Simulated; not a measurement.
Values are calculated unless marked as measured or tabulated.
Ionisation of the plutonium ion Pu3+, [Rn] 5f5, to Pu4+, [Rn] 5f4, under several functionals. Scalar-relativistic Kohn-Sham, spin-polarised, spherical densities, finite nucleus; open shells are filled with parallel spins first (spin-orbit coupling, left out, can overturn this in heavy ions); a radial shooting solver on a logarithmic mesh with Libxc functionals.

| functional | E(Pu3+) (hartree) | Exc (hartree) | IE (eV) | -e(HOMO) (eV) | <r> HOMO (bohr) | IE error (eV) |
|---|---|---|---|---|---|---|
| MS2 meta-GGA | -29547.3328 | -488.0464 | 36.729 | 29.453 | 1.281 | +1.729 |
| exchange-only B88 | -29544.0695 | -486.0570 | 35.538 | 28.316 | 1.287 | +0.538 |
| revPBE | -29548.3839 | -490.4582 | 36.740 | 29.457 | 1.280 | +1.740 |
| HCTH/407 | -29562.9537 | -505.5630 | 37.752 | 30.389 | 1.263 | +2.752 |
| LDA (Slater exchange, Perdew-Zunger correlation) | -29533.2926 | -475.4778 | 36.899 | 29.614 | 1.282 | +1.899 |

NIST Atomic Spectra Database: 35.0 eV (semi-empirical). Closest: exchange-only B88. The Delta-SCF values span 2.21 eV, the total energies 29.66 hartree. The highest occupied level is 5f. Open shells are spherical and high-spin; term and fine-structure splittings are not resolved. Spin-orbit splitting is averaged out at the scalar-relativistic level.

Cost: 10 timed runs behind this took 0.37 to 0.46 s of wall time each (median 0.42 s), on one thread of Arm Neoverse N1. The hosts were shared, so the times are rough.
